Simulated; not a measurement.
Gas-phase electronic energies from the program, PBE0-D4/def2-TZVP geometries. CCSD(T)/CBS adds triple-zeta CCSD(T) − MP2 to the extrapolated MP2 energy (def2 sets, frozen cores). This one scheme is used for every species. DFT in def2-TZVPP. B3LYP here is the variant with VWN-RPA as its local correlation; programs differ in this. Elements past krypton have def2 core potentials. For I outer-core shells are correlated without core-valence functions, which leaves a few kJ/mol of doubt a bond. One conformer a species, not always the lowest.

`C=C(C)OC` + HI → `C=C(C)I` + CH₃OH  (substitution at a C–O bond)

Task: Is it downhill or uphill in electronic energy at CCSD(T)/CBS, and by how much? (Estimate.)

Result: The calculation gave: Nearly level: ΔE = +1.9 kJ/mol.

Task: What do these levels give: PBE-D4, B3LYP-D4, ωB97M-V, PBE, r2SCAN, B3LYP, MP2/def2-TZVPP, CCSD/def2-TZVPP, CCSD(T)/def2-TZVPP, MP2/def2-QZVPP, SCS-MP2/def2-QZVPP, HF/CBS(def2)? (Best estimate.)

Result: The calculation gave: PBE-D4 12.1, B3LYP-D4 13.2, ωB97M-V 16.1, PBE 12.6, r2SCAN 17.0, B3LYP 14.7, MP2/def2-TZVPP -0.7, CCSD/def2-TZVPP 10.7, CCSD(T)/def2-TZVPP 8.8, MP2/def2-QZVPP -4.9, SCS-MP2/def2-QZVPP -2.7, HF/CBS(def2) 20.5 kJ/mol.

Largest T1 diagnostic among the species: 0.012.

In def2-TZVPP, CCSD(T) changes the Hartree–Fock value by −12.4 kJ/mol (the triples alone add −1.9 kJ/mol) and MP2 changes it by −21.9 kJ/mol.

Wall-clock times of runs on species here (2 to 13 atoms): PBE0-D4/def2-TZVPP single point (4 runs), 0.35 to 2.6 s each; CCSD(T)/def2-TZVPP single point (4 runs), 0.8 s to 3.3 min each. They ran on 2 to 4 threads of Arm Neoverse V1 (where recorded). Some hosts were shared with other jobs. The program was a development build.
